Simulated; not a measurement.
Question: The plutonium ion Pu2+, 92 electrons, occupied as [Rn] 5f6 (the NIST ground configuration). Calculated with a radial shooting solver on a logarithmic mesh with Libxc functionals: scalar-relativistic Kohn-Sham, exchange-only LDA, spin-polarised, spherical densities, finite nucleus; open shells are filled with parallel spins first (spin-orbit coupling, left out, can overturn this in heavy ions); Fermi nuclear charge, rms radius 5.8948 fm. Some entries of the table are withheld. Estimate them.

orbital  occ.  eigenvalue (hartree)  r(max) (bohr)
1s down     1             -4486.900       0.007824
1s up       1             -4486.900       0.007824
2s up       1             -846.3033        0.04676
2s down     1             -846.3024        0.04676
2p up       3             -698.6578        0.04017
2p down     3             -698.6569        0.04017
3s up       1             -215.4270         0.1325
3s down     1             -215.4061         0.1325
3p up       3             -174.6369         0.1358
3p down     3             -174.6153         0.1357
3d up       5             -140.2195         0.1110
3d down     5             -140.2021         0.1110
4s up       1             -55.80371         0.2946
4s down     1             -55.78794         0.2947
4p up       3             -42.48047         0.3159
4p down     3             -42.46582         0.3159
4d up       5             -29.42605         0.3187
4d down     5             -29.40991         0.3187
4f up       7             -15.72881         0.2752
4f down     7             -15.70610         0.2753
5s up       1             -12.82153         0.6086
5s down     1             -12.74441         0.6078
5p up       3              -8.65109         0.6776
5p down     3              -8.55189         0.6762
5d up       5              -4.36564         0.7643
5d down     5              -4.24381         0.7616
6s up       1                   (1)          1.292
6s down     1                   (2)          1.295
6p up       3              -1.30934          1.555
6p down     3              -1.20333          1.570
5f up       6                   (3)         0.9968
5f down     0                   (4)         0.9943

Answer: 
(1) 6s up eigenvalue (hartree): -2.29391
(2) 6s down eigenvalue (hartree): -2.16177
(3) 5f up eigenvalue (hartree): -0.55876
(4) 5f down eigenvalue (hartree): -0.43291

Timing: the calculation behind this took 0.35 s (wall time) on one thread (processor not recorded).
